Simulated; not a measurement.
Total energies of ZnMe(CN) (C₂H₃NZn) from the program at r2SCAN-D4/def2-TZVPD, gas phase (1 Eh = 27.2114 eV = 2625.5 kJ/mol). The reference geometry is relaxed at B3LYP-D4/def2-SVP.

```json
{"state": "charge 0 singlet", "geometry": "reference", "energy (Eh)": "-1912.11387"}
{"state": "charge -1 doublet", "geometry": "reference", "energy (Eh)": "-1912.11062"}
{"state": "free Zn atom (singlet)", "geometry": "–", "energy (Eh)": "-1779.37412"}
{"state": "free C atom (triplet)", "geometry": "–", "energy (Eh)": "-37.83299"}
{"state": "free H atom (doublet)", "geometry": "–", "energy (Eh)": "-0.49993"}
{"state": "free N atom (quartet)", "geometry": "–", "energy (Eh)": "-54.58108"}
```

Task: Work out the vertical electron affinity, to the doublet.

Result: E(charge 0 singlet) − E(charge -1 doublet) = -1912.11387 − (-1912.11062) = -0.00325 Eh = -0.09 eV; so near zero that its sign isn't settled.

Task: What is the binding energy per atom against free atoms?

Result: Atoms: 1 × (-1779.37412) + 2 × (-37.83299) + 3 × (-0.49993) + 1 × (-54.58108) = -1911.12097 Eh. Binding: -1911.12097 − (-1912.11387) = 0.99290 Eh = 27.02 eV, or 3.86 eV for each of 7 atoms (no zero-point energy, no counterpoise term).

At r2SCAN-D4/def2-TZVPD the highest occupied level of the charge -1 doublet lies above zero (up to 1.79 eV). Energy differences put its binding near zero (-0.09 eV; vertical, to the charge 0 singlet, at r2SCAN-D4/def2-TZVPD), which leaves it undecided.

Of two timed runs behind this (r2SCAN-D4/def2-TZVPD single point; inputs of 7 atoms), the shorter took 4.2 s of wall time and the longer 34 s, on 4 threads of Intel Xeon at 2.5 GHz. Launch command: `dft run in.yaml --threads 4 --pin off --events-out ev --progress --plain --max-ram 3916MiB`. The hosts were shared with other jobs. The program was a development build.
